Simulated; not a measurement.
Values are calculated unless marked as measured or tabulated.
Ionisation of neutral protactinium, [Rn] 5f2 6d1 7s2, to Pa+, [Rn] 5f2 7s2, under several functionals. Scalar-relativistic Kohn-Sham, spin-polarised, spherical densities, finite nucleus; open shells are filled with parallel spins first (spin-orbit coupling, left out, can overturn this in heavy ions); a radial shooting solver on a logarithmic mesh with Libxc functionals. The NIST Atomic Spectra Database gives 5.9 eV (semi-empirical). Rank these functionals by the error of their Delta-SCF ionisation energy: BLYP; exchange-only LDA; Wu-Cohen GGA; BP86; HCTH/407.

Answer. From best to worst: BP86 5.787 eV (-0.103); HCTH/407 5.783 eV (-0.107); Wu-Cohen GGA 5.697 eV (-0.193); BLYP 5.442 eV (-0.448); exchange-only LDA 4.880 eV (-1.010). Open shells are spherical and high-spin; term and fine-structure splittings are not resolved. Spin-orbit splitting is averaged out at the scalar-relativistic level.

Run times: 10 timed runs behind this needed 0.43 to 0.52 s of wall time each (median 0.46 s), on one thread (processor not recorded).
